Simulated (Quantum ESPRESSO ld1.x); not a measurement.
ld1.x (Quantum ESPRESSO 7.5) input

```
 &input
    zed=90.0,
    iswitch=1,
    rel=1,
    lsd=1,
    dft='PW',
    config='[Rn] 6d2 7s1',
    verbosity='high',
    prefix='ld1',
    max_out_wfc=37,
    file_charge='ld1.rho',
 /
```

Command: `OMP_NUM_THREADS=1 ld1.x < ld1.in > ld1.out`

It prints (banner and zero overlaps left out):

```
     Program LD1 v.7.5 starts

     --------------------------- All-electron run ----------------------------

     scalar relativistic calculation

     atomic number is 90.00
     dft =PW   lsd =1 sic =0 latt =0  beta=0.20 tr2=1.0E-14
     Exchange-correlation= PW
                           (   1   4   0   0   0   0   0)
     mesh =2139 r(mesh) =  99.90206 a.u. xmin = -8.00 dx = 0.00800
     1 Ry =  13.60569312 eV, c = 137.03599908

     n l     nl                  e(Ry)          e(Ha)          e(eV)
     1 0     1S 1( 1.00)   -8083.927592009   -4041.963796005-109987.4380454
     2 0     2S 1( 1.00)   -1499.481555609    -749.740777804 -20401.4858892
     2 1     2P 1( 3.00)   -1254.777662118    -627.388831059 -17072.1198084
     3 0     3S 1( 1.00)    -376.124208526    -188.062104263  -5117.4305573
     3 1     3P 1( 3.00)    -307.846307644    -153.923153822  -4188.4623908
     4 0     4S 1( 1.00)     -94.835062521     -47.417531260  -1290.2967580
     4 1     4P 1( 3.00)     -72.518420824     -36.259210412   -986.6633795
     3 2     3D 1( 5.00)    -246.678893969    -123.339446984  -3356.2373313
     5 0     5S 1( 1.00)     -21.270594937     -10.635297469   -289.4011873
     5 1     5P 1( 3.00)     -14.448936882      -7.224468441   -196.5878012
     4 2     4D 1( 5.00)     -49.422069876     -24.711034938   -672.4215162
     6 0     6S 1( 1.00)      -3.848164977      -1.924082489    -52.3569518
     5 2     5D 1( 5.00)      -7.130644564      -3.565322282    -97.0173617
     4 3     4F 1( 7.00)     -24.676131188     -12.338065594   -335.7358684
     6 1     6P 1( 3.00)      -2.189002621      -1.094501311    -29.7828979
     6 2     6D 1( 2.00)      -0.683739114      -0.341869557     -9.3027446
     7 0     7S 1( 1.00)      -0.747981552      -0.373990776    -10.1768075
     1 0     1S 2( 1.00)   -8083.926971593   -4041.963485797-109987.4296042
     2 0     2S 2( 1.00)   -1499.479056227    -749.739528113 -20401.4518834
     2 1     2P 2( 3.00)   -1254.775512592    -627.387756296 -17072.0905626
     3 0     3S 2( 1.00)    -376.122687002    -188.061343501  -5117.4098559
     3 1     3P 2( 3.00)    -307.844739015    -153.922369507  -4188.4410486
     4 0     4S 2( 1.00)     -94.832505271     -47.416252636  -1290.2619648
     4 1     4P 2( 3.00)     -72.515803192     -36.257901596   -986.6277648
     3 2     3D 2( 5.00)    -246.676862112    -123.338431056  -3356.2096864
     5 0     5S 2( 1.00)     -21.263066011     -10.631533006   -289.2987510
     5 1     5P 2( 3.00)     -14.441167000      -7.220583500   -196.4820865
     4 2     4D 2( 5.00)     -49.419082483     -24.709541241   -672.3808707
     6 0     6S 2( 1.00)      -3.814780293      -1.907390146    -51.9027300
     5 2     5D 2( 5.00)      -7.121442438      -3.560721219    -96.8921604
     4 3     4F 2( 7.00)     -24.673000310     -12.336500155   -335.6932706
     6 1     6P 2( 3.00)      -2.132163864      -1.066081932    -29.0095672
     6 2     6D 2( 0.00)      -0.588089126      -0.294044563     -8.0013602
     7 0     7S 2( 0.00)      -0.649745044      -0.324872522     -8.8402317

     final scf error:  2.7E-15 reached in  41 iterations

     Etot =  -52868.061450 Ry,  -26434.030725 Ha, -719306.620102 eV
     Total magnetization:    3.00 Bohr mag.

     Ekin =   61681.040052 Ry,   30840.520026 Ha,  839213.302456 eV
     Encl = -133376.539870 Ry,  -66688.269935 Ha,-1814680.271277 eV
     Eh   =   19707.569149 Ry,    9853.784575 Ha,  268135.138046 eV
     Exc  =    -880.130782 Ry,    -440.065391 Ha,  -11974.789326 eV
```

Run on one thread of a shared host, so times are rough (Intel(R) Xeon(R) Processor @ 2.60GHz): 1.2 s of CPU time, 1.9 s wall, 41 iterations on 2139 mesh points.
